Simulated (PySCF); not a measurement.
## [V(NCS)4]-: what the settings change

[V(NCS)4]- holds V(III), d2, at total charge -1. The structure is a PBE0-D3(BJ)/def2-SVP geometry optimised for multiplicity 3; coordination tetrahedral, point group C3v, metal–donor distances 1.91 Å.

```
13

V     0.000    0.000    0.000
N     1.103    1.105    1.105
C     1.778    1.799    1.799
S     2.682    2.728    2.728
N     1.104   -1.104   -1.104
C     1.792   -1.792   -1.792
S     2.713   -2.713   -2.713
N    -1.105   -1.103    1.105
C    -1.799   -1.778    1.799
S    -2.728   -2.682    2.728
N    -1.105    1.105   -1.103
C    -1.799    1.799   -1.778
S    -2.728    2.728   -2.682
```

Method (PySCF 2.14, density fitting): CASSCF(2,5) with orbitals averaged over all microstates of the shell, strongly contracted NEVPT2 on the averaged canonical orbitals; basis x2c-TZVPall on the metal, x2c-SVPall elsewhere; spin-free X2C; IEF-PCM dichloromethane; spin-orbit coupling by state interaction with the mean-field operator over all roots.

Base run: NEVPT2 ground state 3A2, next 3A1 (from 3T2) at 8919, then 3E (from 3T2) at 8923 cm⁻¹, 10Dq(CASSCF) 8146, B(CASSCF) 866, ζ 174 cm⁻¹, D -0.01 cm⁻¹, g 1.931 1.931 1.931, μeff(300 K) 2.81 μB.

(1) What happens with orbitals averaged over the highest spin alone?

NEVPT2 on the d shell alone tends to put d–d bands too high for such charged or covalently bound ions.

## Answers

(1) NEVPT2 ground state 3A2, next 3A1 (from 3T2) at 8922, then 3E (from 3T2) at 8925 cm⁻¹, 10Dq(CASSCF) 8153, B(CASSCF) 881, ζ 177 cm⁻¹, D -0.01 cm⁻¹, g 1.929 1.929 1.929, μeff(300 K) 2.80 μB.

Run times: of two timed runs behind this (inputs of 13 atoms), the shorter took 42 s of wall time and the longer 43 s, on one thread of Arm Neoverse V2. The hosts were shared with other jobs.
